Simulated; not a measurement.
Ionisation ladder of gadolinium, from Gd22+ to Gd43+. Each ion is in the ground configuration listed by NIST, and IE = E(next ion) - E(this ion). Calculated with a radial shooting solver on a logarithmic mesh with Libxc functionals: Dirac Kohn-Sham, BLYP, spin-unpolarised, spherical densities, finite nucleus; open shells fill j = l - 1/2 first; Fermi nuclear charge, rms radius 5.1569 fm.

species	configuration	E (hartree)	IE, Delta-SCF (eV)	-e(HOMO) (eV)	HOMO	<r> HOMO (bohr)	IE, NIST (eV)	kind	error (eV)
Gd22+	[Kr] 4d6	-11079.2349	720.91	700.90	4d5/2	0.560	719	theory	+1.9
Gd23+	[Kr] 4d5	-11052.7418	761.36	741.03	4d5/2	0.554	761	theory	+0.4
Gd24+	[Kr] 4d4	-11024.7624	810.74	789.90	4d3/2	0.542	810	theory	+0.7
Gd25+	[Kr] 4d3	-10994.9683	852.82	831.68	4d3/2	0.536	851	theory	+1.8
Gd26+	[Kr] 4d2	-10963.6276	895.51	874.07	4d3/2	0.531	895	theory	+0.5
Gd27+	[Kr] 4d1	-10930.7182	938.78	917.05	4d3/2	0.525	937	theory	+1.8
Gd28+	[Kr]	-10896.2189	1102.4	1080.6	4p3/2	0.524	1100	theory	+2.4
Gd29+	[Ar] 3d10 4s2 4p5	-10855.7070	1146.2	1124.2	4p3/2	0.520	1142	theory	+4.2
Gd30+	[Ar] 3d10 4s2 4p4	-10813.5855	1190.3	1168.2	4p3/2	0.516	1189	theory	+1.3
Gd31+	[Ar] 3d10 4s2 4p3	-10769.8421	1234.7	1212.5	4p3/2	0.513	1233	theory	+1.7
Gd32+	[Ar] 3d10 4s2 4p2	-10724.4665	1325.9	1302.7	4p1/2	0.491	1321	theory	+4.9
Gd33+	[Ar] 3d10 4s2 4p1	-10675.7411	1372.4	1349.1	4p1/2	0.487	1368	theory	+4.4
Gd34+	[Ar] 3d10 4s2	-10625.3059	1491.4	1468.3	4s1/2	0.486	1481	theory	+10.4
Gd35+	[Ar] 3d10 4s1	-10570.4967	1537.9	1514.5	4s1/2	0.483	1532.3	semi-emp.	+5.6
Gd36+	[Ar] 3d10	-10513.9782	2621.0	2569.0	3d5/2	0.216	2621	theory	0.0
Gd37+	[Ar] 3d9	-10417.6577	2726.1	2673.3	3d5/2	0.213	2720	theory	+6.1
Gd38+	[Ar] 3d8	-10317.4761	2832.6	2779.1	3d5/2	0.211	2827	theory	+5.6
Gd39+	[Ar] 3d7	-10213.3784	2940.7	2886.4	3d5/2	0.209	2941	theory	-0.3
Gd40+	[Ar] 3d6	-10105.3105	3050.2	2995.2	3d5/2	0.208	3050	theory	+0.2
Gd41+	[Ar] 3d5	-9993.2189	3161.1	3105.4	3d5/2	0.206	3160	theory	+1.1
Gd42+	[Ar] 3d4	-9877.0510	3312.5	3255.2	3d3/2	0.200	3312	theory	+0.5
Gd43+	[Ar] 3d3	-9755.3192	3428.0	3370.0	3d3/2	0.199	3424	theory	+4.0

Reference values: NIST Atomic Spectra Database (exp. = measured, semi-emp. = semi-empirical, theory = theoretical value adopted there). The ionisation energy per charge of the ion left behind rises most, in proportion, at Gd36+ ([Ar] 3d10), from 42.721 to 70.838 eV. Spin polarisation and multiplet splitting are left out, so open shells lie too high by an amount that depends on their filling.

Beside tabulated values, note that spin-unpolarised runs miss the spin-polarisation part of the exchange energy of open shells.

Time and hardware: 23 timed runs behind this took 0.07 to 0.11 s of wall time each (median 0.09 s), on one thread (processor not recorded).
